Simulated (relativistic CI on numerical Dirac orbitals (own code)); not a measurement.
Radial Dirac CI calculation of Sg2+.

Command:

```sh
python run_levels.py task.json out
```

Input:

```
atom Sg  Z=106  charge=2  electrons=104
nucleus A=269  rms_radius_fm=5.9666
hamiltonian dirac-coulomb  breit=off  qed=on  c_scale=1
orbitals kli  potential=per-configuration
slater_scale 1
correlation none
mixing on
grid step=0.02 r_max=107.9
scf mixing=0.4 start=green max_iterations=150 tolerance=0.0001 node_fill=0.05
configurations
  [Rn] 5f14 6d3 7s
  [Rn] 5f14 6d2 7s2
  [Rn] 5f14 6d4
end
```

Output:

```
SCF 1: [Rn] 5f14 6d3 7s
 iter      energy (Ha)   residual   last orbital (Ha)
    1    -40657.217664   3.13e+00     -1.61403
    2    -40716.820839   1.33e+00     -1.03301
    3    -40721.869863   5.01e-01     -0.90883
    4    -40722.648536   2.50e-01     -0.94819
    5    -40722.791181   4.87e-02     -0.95302
    6    -40722.816042   1.16e-02     -0.96271
    7    -40722.816267   4.33e-03     -0.96592
    8    -40722.817524   1.03e-03     -0.96716
    9    -40722.817478   7.30e-04     -0.96721
   10    -40722.817327   3.60e-06     -0.96709
SCF 2: [Rn] 5f14 6d2 7s2
 iter      energy (Ha)   residual   last orbital (Ha)
    1    -40658.397978   3.11e+00     -1.61403
    2    -40716.810516   1.33e+00     -1.04686
    3    -40721.910835   4.96e-01     -0.92349
    4    -40722.484116   3.38e-01     -0.95941
    5    -40722.805585   5.74e-02     -0.99591
    6    -40722.835742   1.19e-02     -1.00760
    7    -40722.837327   3.75e-03     -1.01277
    8    -40722.838062   7.78e-04     -1.01373
    9    -40722.838392   5.42e-04     -1.01432
   10    -40722.838269   4.67e-06     -1.01425
SCF 3: [Rn] 5f14 6d4
 iter      energy (Ha)   residual   last orbital (Ha)
    1    -40655.954152   3.14e+00     -2.18639
    2    -40716.761584   1.33e+00     -1.05704
    3    -40721.791570   5.04e-01     -0.84655
    4    -40722.688434   1.81e-01     -0.85530
    5    -40722.752683   3.37e-02     -0.82689
    6    -40722.749911   2.20e-02     -0.82203
    7    -40722.754979   4.27e-03     -0.82573
    8    -40722.756268   1.67e-03     -0.82733
    9    -40722.756153   9.87e-04     -0.82711
   10    -40722.755974   3.18e-05     -0.82680
orbital energies (Ha): 5f5/2 -1.9912  5f7/2 -1.8574  6s -4.1353  6p1/2 -3.0368  6p3/2 -2.1076  6d3/2 -0.9426  6d5/2 -0.8796  7s -0.9671
configuration averages (Ha): Dirac-Coulomb, Breit, QED
  6d3 7s                      -40722.817327    0.000000   46.125664
  6d2 7s2                     -40722.838269    0.000000   46.127519
  6d4                         -40722.755974    0.000000   46.123881
levels: no., configuration, term, J, E (cm-1), weight
   1 6d3 7s                 5F   1                0.0  0.86
   2 6d3 7s                 5F   2             2230.2  0.72
   3 6d3 7s                 3P   0             2342.6  0.33
   4 6d2 7s2                3F   2             5229.9  0.47
   5 6d3 7s                 3P   1             6333.1  0.38
   6 6d3 7s                 5F   3             6665.3  0.93
   7 6d2 7s2                3F   2             8128.2  0.26
   8 6d3 7s                 5F   4            10600.3  0.87
   9 6d2 7s2                3F   3            13170.7  0.65
  10 6d3 7s                 5F   5            14105.3  0.74
  11 6d3 7s                 5P   2            16404.6  0.28
  12 6d3 7s                 5P   1            17169.0  0.69
  13 6d2 7s2                3F   4            17415.1  0.32
  14 6d4                    5D   0            17942.0  0.65
lowest total energy -40676.844645 Ha
end: converged
```

Against the reference input this run has: SCF tolerance 0.0001, Breit term off, grid step 0.02. The reference run ends at -40612.791178 Ha with Breit and QED terms.

With so few configurations and no correlation, terms lie too far apart (by 10 to 50 % or more near neutrality), their order can be wrong, and levels of other configurations are missing. Terms and fine structure of an open d or f shell near neutrality can be off by tens of per cent either way.
